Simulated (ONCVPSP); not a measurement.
## Building the ONCV potential for cerium (Ce) (PBE, scalar-relativistic).

Input for ONCVPSP 4.0.1:

```
# ATOM AND REFERENCE CONFIGURATION
# atsym  z   nc   nv     iexc    psfile
  Ce 58.00   11    4        4      upf
#
#   n    l    f
    1    0    2.00
    2    0    2.00
    2    1    6.00
    3    0    2.00
    3    1    6.00
    3    2   10.00
    4    0    2.00
    4    1    6.00
    4    2   10.00
    5    0    2.00
    5    1    6.00
    4    3    1.00
    5    2    1.00
    6    0    1.50
    6    1    0.50
#
# PSEUDOPOTENTIAL AND OPTIMIZATION
# lmax
    3
#
#   l,   rc,      ep,       ncon, nbas, qcut
    0    3.40    0.00    4    7    1.80
    1    4.00    0.00    4    8    1.90
    2    2.65    0.00    4    7    3.60
    3    1.50    0.00    3    7   13.00
#
# LOCAL POTENTIAL
# lloc, lpopt,  rc(5),   dvloc0
    4    5    1.05    2.00
#
# VANDERBILT-KLEINMAN-BYLANDER PROJECTORs
# l, nproj, debl
    0    2    2.40
    1    1    1.70
    2    2    2.70
    3    1    1.90
#
# MODEL CORE CHARGE
# icmod, fcfact, rcfact
    3    1.75    1.65
#
# LOG DERIVATIVE ANALYSIS
# epsh1, epsh2, depsh
   -2.00    5.00    0.02
#
# OUTPUT GRID
# rlmax, drl
    6.00    0.01
#
# TEST CONFIGURATIONS
# ncnf
    4
# nvcnf
#   n    l    f
    4
    4    3    1.00
    5    2    1.00
    6    0    2.00
    6    1    0.00
#
    4
    4    3    1.00
    5    2    1.00
    6    0    1.00
    6    1    0.00
#
    4
    4    3    1.00
    5    2    1.00
    6    0    0.00
    6    1    0.00
#
    4
    4    3    1.00
    5    2    1.50
    6    0    1.50
    6    1    0.00
#
```

Command:

```bash
oncvpsp.x < Ce.dat > Ce.out
```

Resulting log (shortened: citation, most of the input echo, consistency checks and plot data are left out):

```
ONCVPSP  (Optimized Norm-Conservinng Vanderbilt PSeudopotential)
scalar-relativistic version 4.0.1

#   n    l    f        energy (Ha)
    1    0    2.00    -1.4799626E+03
    2    0    2.00    -2.3698053E+02
    2    1    6.00    -2.1223347E+02
    3    0    2.00    -5.1046848E+01
    3    1    6.00    -4.3177566E+01
    3    2   10.00    -3.2003199E+01
    4    0    2.00    -1.0346174E+01
    4    1    6.00    -7.7776608E+00
    4    2   10.00    -4.0815550E+00
    5    0    2.00    -1.5129708E+00
    5    1    6.00    -8.7454497E-01
    4    3    1.00    -2.1890697E-01
    5    2    1.00    -1.2936628E-01
    6    0    1.50    -1.4956443E-01
    6    1    0.50    -5.9489943E-02

Reference configufation results
  iterations    30
  all-electron total energy (Ha)   -8.86041190D+03

Begin loop to  construct optimized pseudo wave functions
and semi-local pseudopoentials for all angular momenta

   Wellstate for l =  0  n =  9
     eigenvalue =   2.2504
     asymptotic potential =   2.7504
     half-point radius =  5.9721

Calculating optimized projector #   1

 for l=   0

    Fraction of norm inside rc  0.279550
    Optimizing pswf for qcut=   1.80 a_B^-1,  ecut=   1.62 Ha
    Residual kinetic energy error=  5.15D-04 Ha

    Energy error per electron        Cutoff
         Ha          eV             Ha
         0.01000     0.27211        0.80
         0.00100     0.02721        1.49
         0.00010     0.00272        3.17
         0.00001     0.00027        6.63

Calculating optimized projector #   2

 for l=   0

    Fraction of norm inside rc  0.183616
    Optimizing pswf for qcut=   1.80 a_B^-1,  ecut=   1.62 Ha
    Residual kinetic energy error=  3.94D-01 Ha

    Energy error per electron        Cutoff
         Ha          eV             Ha
         0.01000     0.27211        6.58
         0.00100     0.02721       12.67
         0.00010     0.00272       14.64
         0.00001     0.00027       16.55

Calculating optimized projector #   1

 for l=   1

    Fraction of norm inside rc  0.188044
    Optimizing pswf for qcut=   1.90 a_B^-1,  ecut=   1.80 Ha
    Residual kinetic energy error=  3.30D-05 Ha

    Energy error per electron        Cutoff
         Ha          eV             Ha
         0.01000     0.27211        0.28
         0.00100     0.02721        0.95
         0.00010     0.00272        1.60
         0.00001     0.00027        5.12

   Wellstate for l =  2  n =  8
     eigenvalue =   2.5706
     asymptotic potential =   3.0706
     half-point radius =  5.0643

Calculating optimized projector #   1

 for l=   2

    Fraction of norm inside rc  0.504277
    Optimizing pswf for qcut=   3.60 a_B^-1,  ecut=   6.50 Ha
    Residual kinetic energy error=  4.34D-04 Ha

    Energy error per electron        Cutoff
         Ha          eV             Ha
         0.01000     0.27211        4.37
         0.00100     0.02721        5.93
         0.00010     0.00272       10.72
         0.00001     0.00027       21.86

Calculating optimized projector #   2

 for l=   2

    Fraction of norm inside rc  0.167378
    Optimizing pswf for qcut=   3.60 a_B^-1,  ecut=   6.50 Ha
    Residual kinetic energy error=  7.53D-03 Ha

    Energy error per electron        Cutoff
         Ha          eV             Ha
         0.01000     0.27211        6.36
         0.00100     0.02721        8.68
         0.00010     0.00272       16.56
         0.00001     0.00027       27.54

Calculating optimized projector #   1

 for l=   3

    Fraction of norm inside rc  0.800738
    Optimizing pswf for qcut=  13.00 a_B^-1,  ecut=  84.55 Ha
    Residual kinetic energy error=  3.13D-07 Ha

    Energy error per electron        Cutoff
         Ha          eV             Ha
         0.01000     0.27211       53.85
         0.00100     0.02721       62.60
         0.00010     0.00272       69.67
         0.00001     0.00027       75.34

Construct Vanderbilt / Kleinmman-Bylander projectors

B matrix Hermiticity error, ll=   0
   1   2    6.6544E-05

  Orthonormal projector coefficients  9.3994E+00  9.9607E-01

B matrix Hermiticity error, ll=   2
   1   2    1.1139E-04

  Orthonormal projector coefficients  6.4698E+00  6.8468E-01

Model core correction analysis
  based on d2Exc/dn_idn_j

d2excae - all-electron derivatives

   -1.854599D-02   -4.539344D-03   -1.643694D-03   -7.048930D-04
   -4.539112D-03   -1.816078D-02   -1.369107D-02   -7.338186D-03
   -1.643427D-03   -1.368799D-02   -2.417548D-02   -1.940189D-02
   -7.046780D-04   -7.331403D-03   -1.939470D-02   -2.454408D-02

d2excps - pseudofunction derivatives with no core correction

   -1.616950D-01   -1.745465D-02   -1.558970D-03   -4.609772D-04
   -1.744767D-02   -4.532884D-02   -1.959310D-02   -9.054667D-03
   -1.561183D-03   -1.960317D-02   -2.613868D-02   -1.975308D-02
   -4.615273D-04   -9.054200D-03   -1.974807D-02   -2.436962D-02

rms 2nd derivative error    3.677905E-02

rmatch, rhocmatch    2.8937    0.0869

Teter function model core charge with specified parameters

d2excps - pseudofunction derivatives with core correction

   -1.504154D-01   -1.413697D-02   -1.401723D-03   -4.241322D-04
   -1.413848D-02   -3.344728D-02   -1.520891D-02   -7.640227D-03
   -1.403115D-03   -1.521004D-02   -2.188257D-02   -1.776398D-02
   -4.243884D-04   -7.637249D-03   -1.776324D-02   -2.272722D-02

rms 2nd derivative error    3.337894E-02

Pseudoatom total energy   -2.707215

Diagnostic tests using Vanderbilt-Kleinman-Bylander pseudopotentials
  1 or more projectors used as specified by nproj input data

   l    rcore       rmatch      e in        delta e   norm test  slope test

   0   3.4008892   3.5041476  -0.1495644  -0.0000001   0.9999864   0.9999811
   0   3.4008892   3.5041476   2.2504356   0.0000260   1.0000931   1.0000931

   1   4.0210173   4.1431041  -0.0594899   0.0000001   1.0000013   0.9999997

   2   2.6611863   2.7419856  -0.1293663   0.0000001   1.0000189   1.0000216
   2   2.6611863   2.7419856   2.5706337   0.0000339   1.0001469   1.0001469

   3   1.5075340   1.5533060  -0.2189070   0.0000027   1.0000055   0.9999908

 Testing for bound ghosts
   n   l    E NL Schr. Eq   E Basis Diag.   E Cutoff

       0                       -8.641656     16.09  WARNING - GHOST(-)
   1   0       -0.149565       -0.148270     16.09

       1                       -6.527364     13.59  WARNING - GHOST(-)
       1                       -0.198619     13.59  WARNING - GHOST(-)
   2   1       -0.059490       -0.056733     13.59

   3   2       -0.129366       -0.127302     36.38

   4   3       -0.218904       -0.216984     95.08

 Testing for highly-localized positive-energy ghosts
       l    <radius>/rc     E Basis Diag.   E Cutoff

       0        0.525719        0.154659     16.09  WARNING - GHOST(+)

       2        0.991090        6.445114     36.38  WARNING - GHOST(+)

Test configuration 0

   n   l     f        eae           eps        diff
   1   0  2.0000-1479.96257505
   2   0  2.0000 -236.98052972
   2   1  6.0000 -212.23346964
   3   0  2.0000  -51.04684823
   3   1  6.0000  -43.17756551
   3   2 10.0000  -32.00319916
   4   0  2.0000  -10.34617388
   4   1  6.0000   -7.77766076
   4   2 10.0000   -4.08155499
   5   0  2.0000   -1.51297079
   5   1  6.0000   -0.87454497
   4   3  1.0000   -0.21890697   -0.21890426    2.70D-06
   5   2  1.0000   -0.12936628   -0.12936617    1.13D-07
   6   0  1.5000   -0.14956443   -0.14956454   -1.09D-07
   6   1  0.5000   -0.05948994   -0.05948985    9.56D-08

    Total energies and differences
      AE_ref= -8.86041190D+03  AE_tst= -8.86041190D+03  dif=  0.00D+00
      PS_ref= -2.70721514D+00  PS_tst= -2.70721514D+00  dif= -3.11D-15
      PSP excitation error=  3.11D-15

Test configuration 1

psatom: WARNING lschvkbb convergence error n,l,iter=   2   1  32
ea(ii),et,emin,emax -5.414795E-02 -5.956274E-02 -5.956274E-02 -5.956274E-02
run_config: WARNING for fully non-local PS atom, stg. 1
 WARNING no output for configuration 2

Test configuration 2

   n   l     f        eae           eps        diff
   1   0  2.0000-1480.16007880
   2   0  2.0000 -237.17727305
   2   1  6.0000 -212.43027002
   3   0  2.0000  -51.24341272
   3   1  6.0000  -43.37413539
   3   2 10.0000  -32.19975493
   4   0  2.0000  -10.54259113
   4   1  6.0000   -7.97405561
   4   2 10.0000   -4.27786647
   5   0  2.0000   -1.70862914
   5   1  6.0000   -1.06993806
   4   3  1.0000   -0.41470364   -0.41213498    2.57D-03
   5   2  1.0000   -0.31469321   -0.31595504   -1.26D-03
   6   0  1.0000   -0.31201117   -0.31481554   -2.80D-03

    Total energies and differences
      AE_ref= -8.86041190D+03  AE_tst= -8.86023334D+03  dif=  1.79D-01
      PS_ref= -2.70721514D+00  PS_tst= -2.52735606D+00  dif=  1.80D-01
      PSP excitation error= -1.29D-03

Test configuration 3

psatom: WARNING lschvkbb convergence error n,l,iter=   2   1  28
ea(ii),et,emin,emax -2.030120E-01 -2.111201E-01 -2.111201E-01 -2.111201E-01
run_config: WARNING for fully non-local PS atom, stg. 1
 WARNING no output for configuration 4

Test configuration 4

psatom: WARNING lschvkbb convergence error n,l,iter=   2   1  13
ea(ii),et,emin,emax -5.665641E-02 -6.232205E-02 -6.232205E-02 -6.232205E-02
run_config: WARNING for fully non-local PS atom, stg. 1
 WARNING no output for configuration 5
```

Note: ghosts flagged at negative energy: s at -235.2 eV, p at -177.6 eV, p at -5.4 eV; GHOST(+) flagged for s at 4.2 eV, d at 175.4 eV. A true bound ghost makes a file unfit for plane-wave use.

The run took about 5.4 s on one core of a shared server CPU.
